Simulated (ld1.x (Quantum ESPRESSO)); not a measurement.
# Building the ultrasoft potential for tin (PBEsol, scalar-relativistic).

tin (Sn), ultrasoft, made with ld1.x (Quantum ESPRESSO) 7.5 (PBEsol, scalar-relativistic). Core [Kr], reference 4d10 5s2 5p2. Waves: 5s (bound): rcut 1.70, rcutus 2.10 bohr; 5s channel at 3.55 Ry: rcut 1.70, rcutus 2.10 bohr; 5p (bound): rcut 1.85, rcutus 2.15 bohr; 5p channel at 2.05 Ry: rcut 1.85, rcutus 2.15 bohr; 4d (bound): rcut 1.50, rcutus 1.60 bohr; 4d channel at -0.25 Ry: rcut 1.50, rcutus 1.60 bohr. Local part: all-electron potential smoothed inside 1.95 bohr (lloc = -1). Core correction: none. Augmentation charge: PSQ, radius 1.05 bohr.

(1) Does this generation succeed?

## Answers

(1) No. ld1.x (Quantum ESPRESSO) 7.5 stopped with "chargeps: negative rho": the spherical valence density built from the smooth waves and the augmentation charge turned negative at some radius.

Cost: the calculation behind this lasted 0.19 s of wall time on one thread (processor not recorded).
